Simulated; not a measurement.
A set of 12 reactions (redistribution), with CCSD(T)/CBS values in kJ/mol:

| reaction | ΔE |
| --- | --- |
| `C#[C][Hf]([OH])([F])[F]` + `O=C([SiH3])S` → `[OH][Hf]([F])([F])[SH]` + `C#CC(=O)[SiH3]` | -37.7 |
| `BN[SiH](C)Cl` + `[CH3][Sn][CH3]` → `BN[SiH](C)C` + `[CH3][Sn][Cl]` | -58.5 |
| `O=[C](S)[SbH2]` + `[CH3][AlH][SiH2]Cl` → `Cl[SiH2][SbH2]` + `[CH3][AlH][C](=O)S` | -47.6 |
| `F[SiH2]OC[SiH3]` + `B[SiH](C)Cl` → `B[SiH2]OC[SiH3]` + `C[SiH](F)Cl` | 8.7 |
| `[SiH3]S[SiH2]Cl` + `OB[TeH]` → `O[SiH2]S[SiH2]Cl` + `B[TeH]` | 12.2 |
| `O[SiH](O)[SiH](Cl)Cl` + `F/C=[CH]/[GeH3]` → `O[SiH](O)/C=[CH]\[GeH3]` + `F[SiH](Cl)Cl` | -224.6 |
| `O[SiH](O)S[SiH](O)F` + `C[Te][SiH2]O` → `C[Te][SiH](O)F` + `O[SiH2]S[SiH](O)O` | 4.0 |
| `C[SiH](S)CF` + `[SiH3][O][Mg][Cl]` → `FC[SiH](S)Cl` + `[CH3][Mg][O][SiH3]` | 113.5 |
| `[SiH3][CH2][SnH2][Cl]` + `F[B](Cl)[GeH3]` → `[Cl][SnH2][GeH3]` + `FB(Cl)C[SiH3]` | -82.4 |
| `[CH3][In]([OH])[OH]` + `OC1(F)BC1` → `[CH3][In]([OH])[F]` + `OC1(O)BC1` | -41.0 |
| `C[CH](C)[Ga]([OH])[SH]` + `C[CH](C)[Ge][F]` → `C[CH](C)[Ga]([OH])[CH](C)C` + `[F][Ge][SH]` | -5.0 |
| `CBB(C)F` + `BS` → `BB(C)F` + `CBS` | -0.1 |

Program: an electronic-structure code. Geometries: PBE0-D4/def2-TZVP. ΔE: electronic, gas phase. CCSD(T)/CBS is the MP2 limit (def2-TZVPP, def2-QZVPP) plus CCSD(T) − MP2 in def2-TZVPP, frozen cores. This one scheme is used for every species. Double bonds are as drawn, so ΔE can hold a change between cis and trans. Functionals use def2-TZVPP. def2 core potentials past Kr. For Ga, Ge, Hf, In, Mg, Sb, Sn, Te outer-core shells are correlated without core-valence functions, which leaves a few kJ/mol of doubt a bond. Scalar relativity is left out up to krypton. One conformer a species, not always the lowest.

(1) Give the mean, mean absolute and largest difference (level minus CCSD(T)/CBS, kJ/mol) for: PBE-D4, r2SCAN-D4, PBE0-D4, ωB97X-V, ωB97M-V, r2SCAN, HF/def2-TZVPP, MP2/def2-TZVPP, SCS-MP2/def2-TZVPP, CCSD/def2-TZVPP, CCSD(T)/def2-TZVPP, HF/def2-QZVPP, MP2/def2-QZVPP, SCS-MP2/def2-QZVPP. (An estimate is asked.)

The largest T1 diagnostic in the set is 0.017, for `O=C([SiH3])S` (customary mark 0.02).

CCSD(T)/CBS is a level of theory with its own doubt, and the functionals carry their triple-zeta basis error, so these figures describe this set and don't rank the functionals.

## Answers

(1) The calculation gave: 
| level | mean | mean absolute | largest |
| --- | --- | --- | --- |
| PBE-D4 | 2.2 | 8.1 | 38.5 |
| r2SCAN-D4 | 0.2 | 4.6 | 14.8 |
| PBE0-D4 | 1.4 | 5.6 | 27.2 |
| ωB97X-V | 1.6 | 3.7 | 16.9 |
| ωB97M-V | -0.5 | 2.3 | -7.9 |
| r2SCAN | 0.3 | 4.6 | 15.3 |
| HF/def2-TZVPP | 0.3 | 6.0 | 23.3 |
| MP2/def2-TZVPP | -0.3 | 1.9 | -10.6 |
| SCS-MP2/def2-TZVPP | 0.6 | 1.9 | -6.5 |
| CCSD/def2-TZVPP | 1.3 | 1.9 | 5.2 |
| CCSD(T)/def2-TZVPP | 1.6 | 1.7 | 4.6 |
| HF/def2-QZVPP | 0.0 | 6.4 | 25.0 |
| MP2/def2-QZVPP | -1.3 | 2.2 | -12.0 |
| SCS-MP2/def2-QZVPP | -0.4 | 1.6 | -8.0 |

Wall times of runs on species here (4 to 23 atoms): PBE-D4/def2-TZVPP single point (48 runs), 0.66 to 12 s each on 2 to 4 threads, plus one NVIDIA H100 GPU for 6 of the runs; r2SCAN-D4/def2-TZVPP single point (48 runs), 1.2 to 12 s each on 2 to 4 threads, plus one NVIDIA H100 GPU for 6 of the runs; B97M-V/def2-TZVPP single point (30 runs), 1.9 to 20 s each on 2 to 4 threads, plus one NVIDIA H100 GPU for one of the runs; MP2/def2-QZVPP single point (45 runs), 3.1 to 59 s each on 2 to 4 threads, plus one NVIDIA H100 GPU for 7 of the runs; CCSD(T)/def2-TZVPP single point (48 runs), 1.5 s to 14 min each on 2 to 4 threads, plus one NVIDIA H100 GPU for 7 of the runs; PBE0-D4/def2-TZVP vibrational analysis (29 runs), 8 s to 5.8 min each on 2 to 4 threads. They ran on various AMD EPYC, Arm Neoverse and Intel Xeon processors (where recorded). Some hosts and some GPUs were shared with other jobs. The program was a development build.
